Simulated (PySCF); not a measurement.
# Cu(NH3)(SMe): 4 charge schemes on one density

Species: Cu(NH3)(SMe), CH6CuNS (singlet state).
Geometry (PBE0-D3(BJ)/def2-SVP, Å), atoms numbered from 1 in this order:
```
atom  x, y, z in Å
Cu1    0.314   -0.736    0.367
N2     0.338   -0.780    2.329
H3    -0.597   -0.692    2.731
H4     0.903   -0.029    2.729
H5     0.727   -1.657    2.681
S6     0.314   -0.765   -1.770
C7    -0.361    0.883   -2.181
H8    -1.387    1.023   -1.807
H9    -0.392    0.972   -3.277
H10    0.266    1.703   -1.798
```

Density: PBE0/pcSseg-1 (pcSseg-2 on Cu) (PySCF); schemes: Mulliken, IAO, Hirshfeld and ESP-fitted. Isolated species at its PBE0-D3(BJ)/def2-SVP geometry, gas phase.

Question: Atoms with like bonding are taken together and averaged. Which atoms carry the highest charge in the Mulliken, IAO, Hirshfeld and ESP-fitted schemes?

Answer: The schemes don't all agree: Mulliken H3/H4/H5 (+0.223); IAO Cu1 (+0.442); Hirshfeld Cu1 (+0.152); ESP-fitted H3/H4/H5 (+0.249).

Question: At which atom do the 4 schemes differ most?

Answer: At N2: from -0.693 (IAO) to -0.199 e (Hirshfeld), 0.494 e apart.

Question: What partial charge does each atom carry?

Answer: In e; atoms taken as equivalent share a row and are averaged (×n: the atom named and its like, n in all):

```csv
atom,environment,Mulliken,IAO,Hirshfeld,ESP-fitted
Cu1,copper bonded to N and S,+0.190,+0.442,+0.152,+0.191
N2,nitrogen bonded to Cu and 3 H,-0.494,-0.693,-0.199,-0.462
H3/H4/H5,hydrogen on N2,+0.223,+0.283,+0.146,+0.249
S6,sulfur bonded to C and Cu,-0.362,-0.524,-0.327,-0.546
C7,carbon bonded to S and 3 H,-0.388,-0.487,-0.146,-0.195
H8/H9/H10,hydrogen on C7,+0.128,+0.138,+0.026,+0.088
```

Mean size of the charges over all atoms: IAO 0.341 e, Mulliken 0.249 e, ESP-fitted 0.241 e, Hirshfeld 0.134 e. Each set sums to the total charge, 0, to within 0.001 e. The IAO scheme counts the electrons in orthogonalised intrinsic atomic orbitals, a minimal basis polarised so that it spans the occupied orbitals exactly. The Hirshfeld scheme divides the density at each point in proportion to the densities of the neutral, spherically averaged free atoms.

Some averages cover members that differ in this geometry: H8/H9/H10, ESP-fitted +0.066 to +0.132 e.

Question: How many electrons does the Hirshfeld scheme count on S6?

Answer: Z − q = 16 − (-0.327) ≈ 16.326.

Question: Sum the charges by element, for elements with more than one atom.

Answer: 
| element | atoms | Mulliken | IAO | Hirshfeld | ESP-fitted |
| --- | --- | --- | --- | --- | --- |
| H | 6 | +1.054 | +1.263 | +0.518 | +1.013 |

Question: How closely do the schemes follow one another over all atoms?

Answer: Correlation coefficient and root-mean-square difference: Mulliken with IAO 0.99, 0.123 e; Hirshfeld with ESP-fitted 0.98, 0.129 e; IAO with ESP-fitted 0.95, 0.146 e; Mulliken with ESP-fitted 0.95, 0.090 e; IAO with Hirshfeld 0.94, 0.240 e; Mulliken with Hirshfeld 0.93, 0.141 e.

The PBE0/pcSseg-1 Cu:pcSseg-2 NMR shielding run behind this (10 atoms in its input) took 65 s on one thread of Intel Xeon at 2.5 GHz, with a peak memory of 0.95 GiB. The host was shared with other jobs, which can slow a run.
